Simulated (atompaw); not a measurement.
**PBEsol PAW (atompaw) dataset for H (Z = 1), non-relativistic all-electron reference.**

* Element: hydrogen
* Generator: atompaw 4.2.0.5
* Type: PAW
* Functional: PBEsol
* Relativity: non-relativistic
* Frozen core: none
* Valence charge: 1
* Reference configuration: 1s1
* Partial waves: 1s (bound): rc 0.75 bohr; 1s channel at -0.03 Ry: rc 0.75 bohr
* Local potential: troulliermartins scheme with l = 1 at 0 Ry, radius 0.65 bohr
* Core correction: none
* Augmentation charge: besselshape compensation charge, radius 0.70 bohr; PAW radius 0.75 bohr; waves and projectors: custom rrkj gramschmidtortho

All-electron outer shells of the reference configuration (PBEsol, non-relativistic, ld1.x):

| shell | level (eV) | outermost node (bohr) | outermost maximum (bohr) |
| --- | --- | --- | --- |
| 1s | -6.33 | – | 1.05 |

Q: Does the generator finish with these settings?

A: Yes, a potential is produced.

Q: Estimate the cutoffs (Ry, on a coarse ladder) from which the occupation-weighted sum of valence levels, in a spherical-Bessel basis at the reference potential, stays within 10 and 1 mRy of its value at 400 Ry.

A: 25 Ry and 50 Ry.

Q: What does a ghost test show?

A: No extra level below or beside the all-electron valence levels (s, p, d, f tested).

Q: Is the overlap operator S = 1 + Σ q|β⟩⟨β| positive definite (Bessel basis up to 400 Ry)?

A: Yes: its lowest eigenvalue is 0.98 (s channel).

Cost: the atompaw run behind this took 0.26 s on one thread (processor not recorded).
